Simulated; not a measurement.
Reactions of C$_{4}$H$_{8}$O, SMILES `CC(C)C=O`.

Calculated with an electronic-structure code (gas phase, PBE0-D4/def2-TZVP geometries, no zero-point term in ΔE). CCSD(T)/CBS adds triple-zeta CCSD(T) − MP2 to the extrapolated MP2 energy (def2 sets, frozen cores). This one scheme is used for every species, atoms too. Open shells (•) are unrestricted, without spin–orbit coupling. Spin–orbit coupling would lower the free atoms: a little for C, O. def2 core potentials past Kr. For Sn outer-core shells are correlated without core-valence functions, so the limit isn't a true one: a few kJ/mol of doubt a bond, and 10 to 20 or more in all where bonds break to atoms. One conformer a species, not always the lowest.

Question: Order these by ΔE at CCSD(T)/CBS, lowest first. (An estimate is asked.)
A. `CC(C)C=O` + `OB(O)Cl` → `CC(C)OB(O)Cl` + `C=O`
B. `CC(C)C=O` → 4 C• + 8 H• + O•
C. `CC(C)C=O` → `OCC1CC1`
D. `CC(C)C=O` + `C[NH][AlH2]` → `C[N](C)[AlH2]` + `CCC=O`
E. `CC(C)C=O` + `C[NH][SnH3]` → `C[NH][SnH2][CH]=O` + propane
F. `CC(C)C=O` → `CCCC=O`

Answer: F (+4.9 kJ/mol), E (+21.2 kJ/mol), D (+36.4 kJ/mol), A (+64.4 kJ/mol), C (+79.8 kJ/mol), B (+5298.5 kJ/mol).

Largest T1 diagnostic: 0.015, for `C=O`.

Wall-clock times of runs on species here: PBE0-D4/def2-TZVP vibrational analysis (8 runs), 4 s to 5.2 min each. They ran on 2 to 4 threads of Arm Neoverse V2 or Intel Xeon Platinum 8375C (where recorded). Some shared hosts; development build.
